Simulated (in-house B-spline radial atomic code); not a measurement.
Ionisation energies with and without relativity, with size and susceptibility from the Dirac run. Dirac energy differences include first-order Breit, QED and recoil terms. NIST's values go from ground level to ground level; the uncertainty of those that are theory runs from under 0.1 % in few-electron ions to several per cent in heavy many-electron ones. Computed with an all-electron radial atomic-structure program (B-spline basis): non-relativistic Hartree-Fock and Dirac-Hartree-Fock, averages of the configuration (point nuclei without relativity, finite nuclei with it).

Some pairs differ by more than the removed electron.

```
ion  configuration  configuration after  ionisation non-relativistic (eV)  ionisation Dirac Breit and QED (eV)  tabulated value (eV)  radius at density 0.001 (bohr)  diamagnetic susceptibility (10⁻⁶ cm³/mol)
  V   [Ar] 3d3 4s2             [Ar] 3d4                             6.604                                6.846              6.746187                           4.824                                    -37.294
 Mn   [Ar] 3d5 4s2         [Ar] 3d5 4s1                             6.562                                6.636              7.434038                            4.65                                    -33.709
 Ni   [Ar] 3d8 4s2             [Ar] 3d9                             6.115                                6.618              7.639878                           4.435                                    -29.496
 Nb   [Kr] 4d4 5s1             [Kr] 4d4                             5.176                                5.420               6.75885                            4.82                                    -48.096
 Eu   [Xe] 4f7 6s2         [Xe] 4f7 6s1                             4.496                                4.741              5.670385                           5.345                                    -69.867
 Md  [Rn] 5f13 7s2        [Rn] 5f13 7s1                             4.445                                5.397                  6.58                           5.102                                    -71.503
```

Cost: 24 timed runs behind this needed 0.05 to 2.3 s of wall time each (median 0.79 s), on one thread (processor not recorded).
